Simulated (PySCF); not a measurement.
A species of formula C9H8 has this rotational fingerprint, computed with PBE0-D3(BJ)/def2-SVP geometry optimisation, gas phase (PySCF 2.14.0):

* Rotational constants: A = 3050, B = 1404, C = 967.5 MHz
* Dipole components: |μa| = 4.59 D, |μb| = 0.53 D, |μc| = 0.00 D
* Inertial defect: -3.17 u·Å²
* κ: -0.58

Question: Which structure is it? (One computed conformer of each.)
A. `c1cccc2CC=Cc12`
B. `C1=CC2(C=C1)C=CC=C2`
C. `C#CC1=CC=CC=C1C`
D. `C#CC1=C[C@H]2C=C[C@@H]1C2`
E. `CC1=CC=CC1=C1C=C1`

Answer: E. It is CC1=CC=CC1=C1C=C1, an asymmetric top, point group Cs. The candidates at the same level (rigid rotor, commonest isotopes):

| SMILES | A (MHz) | B (MHz) | C (MHz) | μa (D) | μb (D) | μc (D) | Δ (u·Å²) | point group | rotor |
| --- | --- | --- | --- | --- | --- | --- | --- | --- | --- |
| CC1=CC=CC1=C1C=C1 | 3050 | 1404 | 967.5 | 4.59 | 0.53 | 0.00 | -3.17 | Cs | asymmetric top |
| C1=CC2(C=C1)C=CC=C2 | 4230 | 1327 | 1327 | 0.00 | 0.00 | 0.00 | -119.45 | D2d | prolate symmetric top |
| C#Cc1ccccc1C | 2898 | 1482 | 986.6 | 0.29 | 0.42 | 0.00 | -3.13 | Cs | asymmetric top |
| C1=Cc2ccccc2C1 | 3788 | 1583 | 1124 | 0.61 | 0.45 | 0.00 | -3.14 | Cs | asymmetric top |
| C#CC1=C[C@H]2C=C[C@@H]1C2 | 3859 | 1310 | 1235 | 0.75 | 0.06 | 0.01 | -107.38 | C1 | near-prolate asymmetric top |

`C#CC1=C[C@H]2C=C[C@@H]1C2` has C 28 % too high; `C1=Cc2ccccc2C1` has A 24 % too high; `C1=CC2(C=C1)C=CC=C2` has A 39 % too high; `C#Cc1ccccc1C` has B 6 % too high. In the right answer the mirror of this Cs structure is the ab plane, so μc vanishes by symmetry. No structure here is proved a minimum.

Timing: 5 timed runs behind this (PBE0-D3(BJ)/def2-SVP geometry optimisation; inputs of 17 atoms) took 42 to 82 s of wall time each (median 60 s), on one thread of various Arm Neoverse and Intel Xeon processors (where recorded). Some hosts were shared, so the times are rough.
